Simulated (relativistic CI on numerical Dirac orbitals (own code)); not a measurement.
# One change at a time: Am³⁷⁺

Base calculation: Dirac-Coulomb-Breit CI, KLI orbitals optimised for each configuration, a model potential for QED, unscaled Slater integrals.

Configuration list (outside the closed core [Ar] 3d10): 4s2.4p6.4d10.4f12, 4s2.4p6.4d9.4f13, 4s2.4p6.4d10.4f11.5s, 4s2.4p6.4d8.4f14, 4s2.4p6.4d10.4f10.5s2, 4s2.4p6.4d10.4f11.5p, 4s2.4p6.4d10.4f10.5s.5p, 4s2.4p5.4d10.4f13, 4s2.4p6.4d9.4f12.5s, 4s.4p6.4d10.4f13, 4s2.4p6.4d10.4f11.5f, 4s2.4p4.4d10.4f14, 4s2.4p6.4d8.4f13.5s, 4s2.4p6.4d10.4f11.6p, 4p6.4d10.4f14, 4s.4p6.4d9.4f14. Levels of other configurations are missing.

The lowest level and the first level of each name with at least 55 % of one term (blank where a level has no safe partner in the second run):

```tsv
Level	Base (cm⁻¹)	Shift (cm⁻¹)
4s2.4p6.4d10.4f12 3H_6	0	0
4s2.4p6.4d10.4f12 3F_4	13122	+1662
4s2.4p6.4d10.4f12 3H_5	109563	-51
4s2.4p6.4d10.4f12 3F_3	129604	+1381
4s2.4p6.4d10.4f12 3P_0	136560	+6939
4s2.4p6.4d10.4f12 3P_2	172670	+2827
4s2.4p6.4d10.4f12 1I_6	187273	+176
4s2.4p6.4d10.4f12 3P_1	202640	+3913
4s2.4p6.4d10.4f12 3H_4	232285	+627
4s2.4p6.4d10.4f12 1S_0	380839	+9688
4s2.4p6.4d10.4f11.5s 5I°_8	1833155	+265
4s2.4p6.4d10.4f11.5s 3I°_7	1851552	+267
4s2.4p6.4d10.4f11.5s 3D°_3	1942018	+4353
4s2.4p6.4d10.4f11.5s 5I°_7	1944721	+250
4s2.4p6.4d10.4f11.5s 3K°_8	2001319	+283
4s2.4p6.4d10.4f11.5s 3P°_0	2031364	+4130
4s2.4p6.4d10.4f11.5s 5D°_4	2049775	+4032
4s2.4p6.4d10.4f11.5s 3L°_9	2052717	-387
```

At this charge energies of transitions that change n are usually good to better than 1 %, and those within a shell (Δn = 0) to a few per cent. Terms inside the open d or f shell come out too wide with unscaled integrals, by 10 to 20 % near the neutral atom and by less at high charge.

(1) One thing was changed in a second run, which moved the levels as shown. Which?
A. configuration mixing switched off
B. Breit term removed
C. non-relativistic limit
D. QED terms removed

Answers

(1) A. Configuration mixing switched off. Without mixing, levels that were pushed by configurations of the same parity and J return to their single-configuration places.

LS names give the leading component of a level, which can be under half, so a name can repeat, a term be missing and a line seem to break the LS rules.

Cost: of two timed runs behind this, the shorter took 3 s of wall time and the longer 3.1 s, on one thread (processor not recorded).
